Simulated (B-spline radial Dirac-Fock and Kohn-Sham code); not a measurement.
# Elastic scattering of 16.6 keV positrons by the Fl atom

Level of theory: relativistic (Dirac) partial waves in the static field of the Dirac-Fock atom, without polarisation or absorption potentials; a B-spline atomic structure program.

The run's input, task.json:

```json
{"items": [{
  "Z": 114,
  "q": 0,
  "cfg": [[1, 0, 2], [2, 0, 2], [2, 1, 6], [3, 0, 2], [3, 1, 6], [3, 2, 10], [4, 0, 2], [4, 1, 6], [4, 2, 10], [4, 3, 14], [5, 0, 2], [5, 1, 6], [5, 2, 10], [5, 3, 14], [6, 0, 2], [6, 1, 6], [6, 2, 10], [7, 0, 2], [7, 1, 2]],
  "A": 290,
  "rrms": 6.1036,
  "do": "elastic",
  "energies": [[16600.0, 1]],
  "theta": [5, 10, 15, 20, 25, 30, 35, 40, 45, 50, 55, 60, 65, 70, 75, 80, 85, 90, 95, 100, 105, 110, 115, 120, 125, 130, 135, 140, 145, 150, 155, 160, 165, 170, 175]
}]}
```

Command: `python xray2_run.py task.json out`

| θ (°) | dσ/dΩ (a₀²/sr) |
| --- | --- |
| 5 | 20.4 |
| 10 | 2.63 |
| 15 | 0.790 |
| 20 | 0.335 |
| 25 | 0.167 |
| 30 | 0.0929 |
| 35 | 0.0567 |
| 40 | 0.0370 |
| 45 | 0.0255 |
| 50 | 0.0184 |
| 55 | 0.0137 |
| 60 | 0.0105 |
| 65 | 0.00820 |
| 70 | 0.00656 |
| 75 | 0.00534 |
| 80 | 0.00442 |
| 85 | 0.00372 |
| 90 | 0.00316 |
| 95 | 0.00273 |
| 100 | 0.00238 |
| 105 | 0.00210 |
| 110 | 0.00187 |
| 115 | 0.00168 |
| 120 | 0.00153 |
| 125 | 0.00140 |
| 130 | 0.00129 |
| 135 | 0.00121 |
| 140 | 0.00113 |
| 145 | 0.00107 |
| 150 | 0.00102 |
| 155 | 0.000985 |
| 160 | 0.000955 |
| 165 | 0.000931 |
| 170 | 0.000915 |
| 175 | 0.000905 |

The total elastic cross section is 3.19 a₀², the first transport cross section 0.0657 a₀² and the second, weighted with (3/2) sin²θ, 0.142 a₀². The mean deflection is ⟨1 − cos θ⟩ = 0.0206, and 0.33 % of the collisions scatter beyond 90°.

Values without a named source are computed, but for edge energies of neutral atoms, which are taken from tables.
